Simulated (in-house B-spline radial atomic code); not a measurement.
Whole-atom quantities along the 15-electron series, configuration [Ne] 3s2 3p3. Breit and QED terms are first order and not part of the total energy; the density at the nucleus is averaged over the nuclear charge. Computed with a radial B-spline atomic code at the basis-set limit: Dirac-Hartree-Fock, average of the configuration, finite nuclei.

```tsv
ion	Z	E/Z² (Eh)	Σ<r²> (bohr²)	n(0)/Z³ (bohr⁻³)	Lamb diamagnetic shielding (ppm)	repulsion over attraction	Breit energy (eV)	self-energy (eV)	vacuum polarisation (eV)	Dirac less non-relativistic energy (Eh)
Os61+	76	-2.26	0.22599	3.4848	6861.98	0.036802	415.23	419.24	-78.268	-922.38
Ir62+	77	?	?	?	?	?	?	?	?	?
Pt63+	78	-2.275	0.21173	3.7805	7120.69	0.035734	452.66	463.63	-89.143	-1036.33
Au64+	79	-2.2826	0.20505	3.94	7253.07	0.035216	472.29	487.29	-95.089	-1097.5
Hg65+	80	-2.2903	0.19864	4.1028	7387.55	0.034709	492.56	511.98	-101.4	-1161.61
Tl66+	81	-2.2981	0.19248	4.2798	7524.27	0.034212	513.48	537.76	-108.1	-1228.81
Pb67+	82	-2.306	0.18657	4.4618	7663.27	0.033724	535.07	564.66	-115.22	-1299.2
Bi68+	83	?	?	?	?	?	?	?	?	?
Po69+	84	-2.3221	0.17544	4.8519	7948.57	0.032776	580.34	622.01	-130.79	-1450.09
At70+	85	-2.3304	0.17019	5.0866	8095.26	0.032315	604.08	652.55	-139.37	-1531.01
Rn71+	86	-2.3387	0.16514	5.2557	8244.07	0.031864	628.51	684.4	-148.31	-1615.27
Fr72+	87	-2.3471	0.16027	5.5019	8396.24	0.031418	653.76	717.64	-157.96	-1703.79
Ra73+	88	-2.3557	0.15558	5.7515	8551.31	0.030981	679.8	752.35	-168.19	-1796.34
Ac74+	89	-2.3644	0.15106	6.0584	8709.88	0.030549	706.68	788.6	-179.17	-1893.4
Th75+	90	-2.3733	0.14671	6.2877	8870.87	0.030127	734.34	826.43	-190.61	-1994.33
Pa76+	91	-2.3823	0.14251	6.6533	9036.39	0.029708	762.96	865.97	-203.11	-2100.62
U77+	92	?	?	?	?	?	?	?	?	?
Np78+	93	-2.4008	0.13453	7.3123	9377.15	0.028892	822.84	950.49	-230.2	-2327.06
Pu79+	94	-2.4103	0.13075	7.5713	9552.28	0.028496	854.12	995.66	-244.76	-2447.34
Am80+	95	-2.4199	0.1271	7.9555	9732.59	0.028102	886.47	1042.92	-260.6	-2573.77
Cm81+	96	-2.4299	0.12356	8.4537	9918.23	0.027711	919.92	1092.34	-277.79	-2706.54
Bk82+	97	-2.44	0.12014	8.9054	10107.7	0.027326	954.38	1143.94	-295.86	-2844.75
```

Fill in the row of Ir62+.

E/Z² (Eh): -2.2674; Σ<r²> (bohr²): 0.21871; n(0)/Z³ (bohr⁻³): 3.6329; Lamb diamagnetic shielding (ppm): 6990.38; repulsion over attraction: 0.036262; Breit energy (eV): 433.64; self-energy (eV): 440.96; vacuum polarisation (eV): -83.548; Dirac less non-relativistic energy (Eh): -978.01.

Fill in the row of Bi68+.

E/Z² (Eh): -2.314; Σ<r²> (bohr²): 0.1809; n(0)/Z³ (bohr⁻³): 4.6558; Lamb diamagnetic shielding (ppm): 7804.7; repulsion over attraction: 0.033246; Breit energy (eV): 557.36; self-energy (eV): 592.72; vacuum polarisation (eV): -122.78; Dirac less non-relativistic energy (Eh): -1372.93.

Fill in the row of U77+.

E/Z² (Eh): -2.3914; Σ<r²> (bohr²): 0.13845; n(0)/Z³ (bohr⁻³): 6.8813; Lamb diamagnetic shielding (ppm): 9203.99; repulsion over attraction: 0.0293; Breit energy (eV): 792.37; self-energy (eV): 907.26; vacuum polarisation (eV): -215.97; Dirac less non-relativistic energy (Eh): -2210.73.

With what power of Z does the column «Σ<r²> (bohr²)» change over this range?

A fit of the logarithm of its size against log Z from Z = 76 to 97 has slope -2.59. Unscreened non-relativistic hydrogenic orbitals would give -2.

Timing: 44 timed runs behind this took 0.02 to 0.76 s of wall time each (median 0.14 s), on one thread (processor not recorded).
